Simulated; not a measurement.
Two structures, one formula

The two ends of one reaction step of CH8AlNO, closed shell (PBE0-D4/def2-TZVP).

A:

Al1  (0.213, -0.104, -0.457)
N2  (1.811, 0.249, 0.222)
C3  (-0.958, -1.426, 0.347)
O4  (-0.297, 0.659, -1.892)
H5  (-0.769, 1.859, 1.141)
H6  (-1.301, 1.892, 0.614)
H7  (2.185, -0.204, 1.040)
H8  (2.487, 0.896, -0.149)
H9  (-0.831, -1.480, 1.432)
H10  (-0.761, -2.426, -0.052)
H11  (-2.007, -1.200, 0.140)
H12  (0.228, 1.286, -2.385)
(Å)

B:

Al1  (-0.494, 0.461, -0.209)
N2  (1.374, 0.664, 0.603)
C3  (-1.039, -1.363, 0.287)
O4  (0.171, 0.723, -1.796)
H5  (1.467, 1.478, 1.199)
H6  (-1.300, 1.690, 0.441)
H7  (1.715, -0.147, 1.108)
H8  (1.950, 0.802, -0.225)
H9  (-1.154, -1.481, 1.370)
H10  (-0.328, -2.124, -0.056)
H11  (-2.008, -1.622, -0.154)
H12  (-0.354, 0.919, -2.567)
(Å)

Basis: def2-TZVPP; cores frozen in the correlated methods. B3LYP uses VWN-RPA correlation.

**Question.** Which structure is lower at CCSD(T), and by how much? (Judge from chemistry; the value comes from the calculation.)

**Answer.** The calculation gives: B, by 36.7 kJ/mol (electronic energy, against the other). By their contacts, A is a complex of CH₆AlNO ([CH3][Al]([NH2])[OH]) + H₂ and B is CH₈AlNO ([CH3][AlH]([NH3])[OH]).

All methods give the same order:

```tsv
method	E(B) − E(A) (kJ/mol)
SPW92	-49.7
PBE-D4	-34.0
BLYP-D4	-23.8
r2SCAN-D4	-34.9
B97M-V	-48.4
PBE0-D4	-41.3
B3LYP-D4	-31.0
r2SCAN0-D4	-40.2
BHLYP-D4	-39.4
CAM-B3LYP-D4	-36.2
wB97X-V	-38.9
wB97M-V	-35.2
B2PLYP	-31.4
PBE-QIDH	-42.1
RPA on PBE	-36.6
HF	-42.1
MP2	-31.0
CCSD	-38.2
CCSD(T)	-36.7
```

No T1 diagnostic of these runs exceeds 0.011.

Labels in which every atom is bracketed show which atoms are joined, not bond orders.

For scale, one of the runs: CCSD(T)/def2-TZVPP, 247 basis functions (an equivalent command: `dft run in.yaml --threads 4`). Time: 110 s of wall clock on 4 CPU threads; the host was shared. Peak host memory: 5.1 GiB.
